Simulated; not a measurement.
**Nudged elastic band run: C2H4NSi, charge +1**

The input (input.yaml):

```yaml
crystal:
  periodic: [false, false, false]
  atoms:
    - { symbol: C, position_ang: [2.12459, -1.131432, -1.597094] }
    - { symbol: C, position_ang: [1.428517, -0.518141, -0.627957] }
    - { symbol: "N", position_ang: [0.735677, 0.048481, 0.255576] }
    - { symbol: Si, position_ang: [-1.182555, 0.264869, 0.218966] }
    - { symbol: H, position_ang: [1.261533, 0.425221, 1.065669] }
    - { symbol: H, position_ang: [-1.524707, -0.394269, -1.062862] }
    - { symbol: H, position_ang: [-1.556382, -0.441321, 1.472364] }
    - { symbol: H, position_ang: [-1.286684, 1.746592, 0.275328] }
total_charge: 1
basis:
  gaussian: { orbitals: cc-pVDZ }
hamiltonian:
  xc: pbe0
neb:
  order_check: false
  images: 5
  f_tol: 0.2
  max_iterations: 60
  initial_path: idpp
  final_atoms:
    - { symbol: C, position_ang: [2.55983268, 0.2911811, -1.30603447] }
    - { symbol: C, position_ang: [1.54124319, -0.15240515, -0.55383494] }
    - { symbol: "N", position_ang: [0.55953732, -0.52656282, 0.13774943] }
    - { symbol: Si, position_ang: [-1.15355405, 0.35724048, 0.23743188] }
    - { symbol: H, position_ang: [0.70607448, -1.38730806, 0.6967075] }
    - { symbol: H, position_ang: [-2.04941379, -0.73939054, -0.21546131] }
    - { symbol: H, position_ang: [-1.2150626, 0.66123666, 1.69146165] }
    - { symbol: H, position_ang: [-0.94866824, 1.49600833, -0.68802974] }
```

Launched with:

```bash
$ dft run input.yaml --threads 1 --pin off --max-ram 2048MiB --backend cpu --events-out ev --progress --plain --runs-dir out
```

Output, in part (warnings, iteration lines, the closing report on the highest movable image, with atoms numbered from 0):

```
NEB end point (image 0): max|allowed force component| = 6.216e-3 eV/Å (the criterion of neb.relax_end_points is 4.000e-2)
NEB end point (image 6): max|allowed force component| = 7.830e-3 eV/Å (the criterion of neb.relax_end_points is 4.000e-2)
NEB iter   1: max|band force component| = 7.446e-1 eV/Å  barrier→ = 0.0835 eV  barrier← = 0.0835 eV  Δτ_max = 0.0472 Å  (206 SCF iters)
NEB iter   2: max|band force component| = 4.340e-1 eV/Å  barrier→ = 0.0627 eV  barrier← = 0.0627 eV  CI = image 3  Δτ_max = 0.1735 Å  (183 SCF iters)
NEB iter   3: max|band force component| = 1.021e0 eV/Å  barrier→ = 0.0942 eV  barrier← = 0.0942 eV  CI = image 5  Δτ_max = 0.0861 Å  (175 SCF iters)
NEB iter   4: max|band force component| = 4.805e-1 eV/Å  barrier→ = 0.0416 eV  barrier← = 0.0416 eV  CI = image 3  Δτ_max = 0.0715 Å  (180 SCF iters)
NEB iter   5: max|band force component| = 1.755e-1 eV/Å  barrier→ = 0.0395 eV  barrier← = 0.0395 eV  CI = image 3  Δτ_max = 0.0000 Å  (338 SCF iters)
Total energy: -11485.59480395 eV, -422.0878238293 hartree
Atom 0 at     2.369384    -0.061976    -1.669764 Å, force    -0.046643     0.022627    -0.035592 eV/Å
Atom 1 at     1.487515    -0.169325    -0.663809 Å, force     0.158867    -0.062603     0.079597 eV/Å
Atom 2 at     0.679183    -0.274374     0.292435 Å, force    -0.175376     0.055797    -0.063027 eV/Å
Atom 3 at    -1.195927     0.236782     0.226337 Å, force     0.018151    -0.002015     0.020964 eV/Å
Atom 4 at     1.059881    -0.667694     1.171662 Å, force     0.046426    -0.006762    -0.001896 eV/Å
Atom 5 at    -1.689485    -0.625091    -0.876929 Å, force     0.002056    -0.004552     0.000052 eV/Å
Atom 6 at    -1.622925    -0.124090     1.599388 Å, force    -0.007646    -0.000115    -0.002020 eV/Å
Atom 7 at    -1.087637     1.685768    -0.079331 Å, force     0.004164    -0.002378     0.001922 eV/Å
Dipole moment:    -0.197974    -0.112918     0.489773 e Å
```

The run converged. The threshold of 0.2 eV/Å is loose, so the images may lie well off the minimum-energy path. Another band between the same ends (5 images) ends at a top of the same energy, where a vibrational analysis finds 1 clearly imaginary mode. Limits of this set-up: the dipole of an ion depends on the origin.

Final band (atoms are numbered from 1 in the order of the input):

| image | path coordinate (Å) | energy (eV) | dihedral C2–N3–Si4–H6 (°) |
| --- | --- | --- | --- |
| 0 | 0.00 | 0.000 | 0 |
| 1 | 0.56 | 0.010 | 20 |
| 2 | 1.11 | 0.030 | 39 |
| 3 | 1.67 | 0.039 | 59 |
| 4 | 2.24 | 0.031 | 80 |
| 5 | 2.82 | 0.010 | 101 |
| 6 | 3.39 | 0.000 | 121 |

The run took 82 s on 1 thread of Arm Neoverse V2, on a shared host, peak memory 0.15 GiB.
